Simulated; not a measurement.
Results of a calculation; reference values are marked as such.
Ionisation ladder of manganese, from Mn to Mn19+. Each ion is in the ground configuration listed by NIST, and IE = E(next ion) - E(this ion). Code: a radial shooting solver on a logarithmic mesh with Libxc functionals. Model: non-relativistic Kohn-Sham, TPSS, spin-polarised, spherical densities, point nucleus; open shells are filled with parallel spins first; meta-GGA in the generalised Kohn-Sham scheme.

| species | configuration | E (hartree) | IE, Delta-SCF (eV) | -e(HOMO) (eV) | HOMO | <r> HOMO (bohr) | IE, NIST (eV) | kind | error (eV) |
|---|---|---|---|---|---|---|---|---|---|
| Mn | [Ar] 3d5 4s2 | -1151.02225 | 7.029 | 4.381 | 4s down | 3.34 | 7.434 | exp. | -0.406 |
| Mn+ | [Ar] 3d5 4s1 | -1150.76395 | 15.832 | 12.369 | 4s up | 2.76 | 15.640 | exp. | +0.192 |
| Mn2+ | [Ar] 3d5 | -1150.18212 | 34.229 | 25.920 | 3d up | 1.12 | 33.67 | exp. | +0.561 |
| Mn3+ | [Ar] 3d4 | -1148.92422 | 52.529 | 42.979 | 3d up | 1.03 | 51.2 | semi-emp. | +1.319 |
| Mn4+ | [Ar] 3d3 | -1146.99382 | 73.043 | 62.445 | 3d up | 0.957 | 72.4 | semi-emp. | +0.633 |
| Mn5+ | [Ar] 3d2 | -1144.30955 | 95.476 | 83.960 | 3d up | 0.902 | 95.60 | exp. | -0.128 |
| Mn6+ | [Ar] 3d1 | -1140.80086 | 119.60 | 107.28 | 3d up | 0.856 | 119.20 | exp. | +0.4 |
| Mn7+ | [Ar] | -1136.40559 | 195.80 | 183.01 | 3p | 0.814 | 195.5 | semi-emp. | +0.3 |
| Mn8+ | [Ne] 3s2 3p5 | -1129.21018 | 221.67 | 208.67 | 3p down | 0.797 | 221.9 | semi-emp. | -0.2 |
| Mn9+ | [Ne] 3s2 3p4 | -1121.06413 | 247.62 | 234.68 | 3p down | 0.781 | 248.6 | semi-emp. | -1.0 |
| Mn10+ | [Ne] 3s2 3p3 | -1111.96412 | 284.13 | 269.88 | 3p up | 0.760 | 286.1 | semi-emp. | -2.0 |
| Mn11+ | [Ne] 3s2 3p2 | -1101.52256 | 312.84 | 298.45 | 3p up | 0.745 | 314 | semi-emp. | -1.6 |
| Mn12+ | [Ne] 3s2 3p1 | -1090.02597 | 341.49 | 327.23 | 3p up | 0.732 | 344 | semi-emp. | -2.1 |
| Mn13+ | [Ne] 3s2 | -1077.47631 | 400.12 | 387.25 | 3s | 0.726 | 403.0 | semi-emp. | -2.8 |
| Mn14+ | [Ne] 3s1 | -1062.77212 | 433.01 | 419.92 | 3s up | 0.714 | 435.17 | semi-emp. | -2.2 |
| Mn15+ | [Ne] | -1046.85931 | 1134.5 | 1090.5 | 2p | 0.243 | 1134 | semi-emp. | +0.8 |
| Mn16+ | [He] 2s2 2p5 | -1005.16844 | 1222.9 | 1178.6 | 2p down | 0.239 | 1224 | semi-emp. | -1.2 |
| Mn17+ | [He] 2s2 2p4 | -960.22609 | 1310.7 | 1267.2 | 2p down | 0.235 | 1320 | semi-emp. | -9.6 |
| Mn18+ | [He] 2s2 2p3 | -912.05696 | 1436.5 | 1388.2 | 2p up | 0.229 | 1431 | semi-emp. | +5.6 |
| Mn19+ | [He] 2s2 2p2 | -859.26648 | 1533.7 | 1485.0 | 2p up | 0.225 | 1537 | semi-emp. | -3.5 |

Reference values: NIST Atomic Spectra Database (exp. = measured, semi-emp. = semi-empirical, theory = theoretical value adopted there). Errors are taken from the NIST values before rounding. The ionisation energy per charge of the ion left behind rises most, in proportion, at Mn15+ ([Ne]), from 28.867 to 70.904 eV. Against the entries that are not theoretical the mean signed error is -0.1 % and the largest -5.5 %. Relativity is left out here; it binds the outer s electron of Mn14+ more strongly by about 1.7 eV or 0.39 % (one-electron estimate). Open shells are spherical and high-spin; term and fine-structure splittings are not resolved.

Cost: 21 timed runs behind this took 0.07 to 3.4 s of wall time each (median 0.09 s), on one thread (processor not recorded).
